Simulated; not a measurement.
The oxygen ion O+, configuration [He] 2s2 2p3.

Calculated with a radial shooting solver on a logarithmic mesh with Libxc functionals: non-relativistic Kohn-Sham, exchange-only B88, spin-polarised, spherical densities, point nucleus; open shells are filled with parallel spins first.

Energy parts (eV):
total: -2023.532
kinetic: 2023.532
electron-nucleus: -4701.688
Hartree: 868.904
exchange: -214.281

Orbitals (lengths in bohr, moments of r in powers of bohr; <r^-3> diverges for s and p1/2):
orbital  occ.  eigenvalue (eV)     <r>  <r^-3>
1s up       1        -532.6193  0.2001       -
1s down     1        -530.2199  0.1991       -
2s up       1         -40.7497   1.074       -
2s down     1         -33.9099   1.124       -
2p up       3         -25.7159   1.085   6.319
2p down     0         -18.9346   1.196   5.517

The highest occupied level is 2p up at -25.716 eV. The electron density at the nucleus is 314.9 e/bohr^3.

Timing: the run behind this took 0.15 s on one thread (processor not recorded).
